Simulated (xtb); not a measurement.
xtb input (GFN2-xTB):

```bash
xtb mol.xyz --gfn 2 --sp --chrg 0 --uhf 2
```
mol.xyz:
```
3

O     -1.30085969     0.30750710    -0.33363976
Si    -0.01204795    -0.25359528     0.39826445
O      1.32194361     0.13628463    -0.36332304
```

Output:

```
           -------------------------------------------------
          |                Calculation Setup                |
           -------------------------------------------------

           -------------------------------------------------
          |                 G F N 2 - x T B                 |
           -------------------------------------------------

        Reference                      10.1021/acs.jctc.8b01176
      * Hamiltonian:
        H0-scaling (s, p, d)           1.850000    2.230000    2.230000
        zeta-weighting                 0.500000
      * Dispersion:
        s8                             2.700000
        a1                             0.520000
        a2                             5.000000
        s9                             5.000000
      * Repulsion:
        kExp                           1.500000    1.000000
        rExp                           1.000000
      * Coulomb:
        alpha                          2.000000
        third order                    shell-resolved
        anisotropic                    true
        a3                             3.000000
        a5                             4.000000
        cn-shift                       1.200000
        cn-exp                         4.000000
        max-rad                        5.000000

          ...................................................
          :                      SETUP                      :
          :.................................................:
          :  # basis functions                  18          :
          :  # atomic orbitals                  17          :
          :  # shells                            7          :
          :  # electrons                        16          :
          :  max. iterations                   250          :
          :  Hamiltonian                  GFN2-xTB          :
          :  restarted?                      false          :
          :  GBSA solvation                  false          :
          :  PC potential                    false          :
          :  electronic temp.          300.0000000     K    :
          :  accuracy                    1.0000000          :
          :  -> integral cutoff          0.2500000E+02      :
          :  -> integral neglect         0.1000000E-07      :
          :  -> SCF convergence          0.1000000E-05 Eh   :
          :  -> wf. convergence          0.1000000E-03 e    :
          :  Broyden damping             0.4000000          :
          :  net charge                          0          :
          :  unpaired electrons                  2          :
          ...................................................

 iter      E             dE          RMSdq      gap      omega  full diag
   1     -9.8000557 -0.980006E+01  0.162E+01    3.08       0.0  T
   2     -9.8064316 -0.637586E-02  0.928E+00    3.09       1.0  T
   3     -9.7956047  0.108269E-01  0.437E+00    2.76       1.0  T
   4     -9.8098879 -0.142832E-01  0.223E+00    2.85       1.0  T
   5     -9.8122235 -0.233560E-02  0.291E-01    3.02       1.0  T
   6     -9.8123162 -0.926918E-04  0.838E-02    3.01       1.0  T
   7     -9.8123098  0.640466E-05  0.512E-02    3.00       1.1  T
   8     -9.8123165 -0.670165E-05  0.585E-03    3.01       9.9  T
   9     -9.8123165  0.730054E-08  0.362E-03    3.01      15.9  T
  10     -9.8123165 -0.137693E-08  0.204E-03    3.01      28.3  T
  11     -9.8123165 -0.728149E-08  0.341E-04    3.01     169.1  T
  12     -9.8123165 -0.469491E-11  0.124E-04    3.01     467.4  T

   *** convergence criteria satisfied after 12 iterations ***

         #    Occupation            Energy/Eh            Energy/eV
      -------------------------------------------------------------
         1        2.0000           -0.7859602             -21.3871
       ...           ...                  ...                  ...
         3        2.0000           -0.6019924             -16.3810
         4        2.0000           -0.5306396             -14.4394
         5        2.0000           -0.5201565             -14.1542
         6        2.0000           -0.5184683             -14.1082
         7        2.0000           -0.4986608             -13.5693
         8        1.0000           -0.4790874             -13.0366
         9        1.0000           -0.3698206             -10.0633 (HOMO)
        10                         -0.2592915              -7.0557 (LUMO)
        11                         -0.1399418              -3.8080
        12                         -0.1263351              -3.4378
        13                         -0.0265922              -0.7236
        14                          0.0295899               0.8052
       ...                                ...                  ...
        17                          0.8108017              22.0630
      -------------------------------------------------------------
                  HL-Gap            0.1105291 Eh            3.0077 eV
             Fermi-level           -0.4017151 Eh          -10.9312 eV

 transition dipole moment (au) for excitation:           8           9
     X       Y       Z
  -0.1228   0.0080   0.0014  total (au/Debye):    0.123   0.313
 dE (eV)             :    2.973
 oscillator strength :  0.15596E-02

 SCC (total)                   0 d,  0 h,  0 min,  0.003 sec
 SCC setup                      ...        0 min,  0.000 sec (  2.149%)
 Dispersion                     ...        0 min,  0.000 sec (  1.530%)
 classical contributions        ...        0 min,  0.000 sec (  0.432%)
 integral evaluation            ...        0 min,  0.000 sec ( 11.274%)
 iterations                     ...        0 min,  0.001 sec ( 48.276%)
 molecular gradient             ...        0 min,  0.001 sec ( 17.246%)
 printout                       ...        0 min,  0.001 sec ( 18.754%)

         :::::::::::::::::::::::::::::::::::::::::::::::::::::
         ::                     SUMMARY                     ::
         :::::::::::::::::::::::::::::::::::::::::::::::::::::
         :: total energy              -9.774325690924 Eh    ::
         :: gradient norm              0.059208504539 Eh/a0 ::
         :: HOMO-LUMO gap              3.007650207597 eV    ::
         ::.................................................::
         :: SCC energy                -9.812316531161 Eh    ::
         :: -> isotropic ES            0.033222007748 Eh    ::
         :: -> anisotropic ES          0.004908918040 Eh    ::
         :: -> anisotropic XC         -0.008955356613 Eh    ::
         :: -> dispersion             -0.001110033640 Eh    ::
         :: repulsion energy           0.037990840237 Eh    ::
         :: add. restraining           0.000000000000 Eh    ::
         :: total charge               0.000000000000 e     ::
         :::::::::::::::::::::::::::::::::::::::::::::::::::::

           -------------------------------------------------
          |                Property Printout                |
           -------------------------------------------------

    * Orbital Energies and Occupations

         #    Occupation            Energy/Eh            Energy/eV
      -------------------------------------------------------------
         1        2.0000           -0.7859602             -21.3871
         2        2.0000           -0.6857229             -18.6595
         3        2.0000           -0.6019924             -16.3810
         4        2.0000           -0.5306396             -14.4394
         5        2.0000           -0.5201565             -14.1542
         6        2.0000           -0.5184683             -14.1082
         7        2.0000           -0.4986608             -13.5693
         8        1.0000           -0.4790874             -13.0366
         9        1.0000           -0.3698206             -10.0633 (HOMO)
Note: The following floating-point exceptions are signalling: IEEE_DENORMAL
normal termination of xtb
        10                         -0.2592915              -7.0557 (LUMO)
        11                         -0.1399418              -3.8080
        12                         -0.1263351              -3.4378
        13                         -0.0265922              -0.7236
        14                          0.0295899               0.8052
        15                          0.0748898               2.0379
        16                          0.5796293              15.7725
        17                          0.8108017              22.0630
      -------------------------------------------------------------
                  HL-Gap            0.1105291 Eh            3.0077 eV
             Fermi-level           -0.4017151 Eh          -10.9312 eV

     #   Z          covCN         q      C6AA      α(0)
     1   8 O        0.770    -0.263    19.156     5.866
     2  14 Si       1.541     0.526   182.342    28.771
     3   8 O        0.770    -0.263    19.156     5.866

 Mol. C6AA /au·bohr⁶  :        471.728550
 Mol. C8AA /au·bohr⁸  :      22672.092445
 Mol. α(0) /au        :         40.503422

Wiberg/Mayer (AO) data.
largest (>0.10) Wiberg bond orders for each atom

 ---------------------------------------------------------------------------
     #   Z sym  total        # sym  WBO       # sym  WBO       # sym  WBO
 ---------------------------------------------------------------------------
     1   8 O    2.118 --     2 Si   1.705     3 O    0.413
     2  14 Si   3.411 --     3 O    1.705     1 O    1.705
     3   8 O    2.118 --     2 Si   1.705     1 O    0.413
 ---------------------------------------------------------------------------

Topologies differ in total number of bonds
Writing topology from bond orders to xtbtopo.mol

molecular dipole:
                 x           y           z       tot (Debye)
 q only:       -0.022      -0.472       0.742
   full:       -0.030      -0.627       0.985       2.968
molecular quadrupole (traceless):
                xx          xy          yy          xz          yz          zz
 q only:       -3.270       0.318       1.594       0.052      -0.070       1.676
  q+dip:       -3.712       0.352       1.704       0.045      -0.306       2.008
   full:       -5.206       0.554       3.062       0.150       1.017       2.143

           -------------------------------------------------
          | TOTAL ENERGY               -9.774325690924 Eh   |
          | GRADIENT NORM               0.059208504539 Eh/α |
          | HOMO-LUMO GAP               3.007650207597 eV   |
           -------------------------------------------------

------------------------------------------------------------------------
------------------------------------------------------------------------
 total:
 SCF:
```
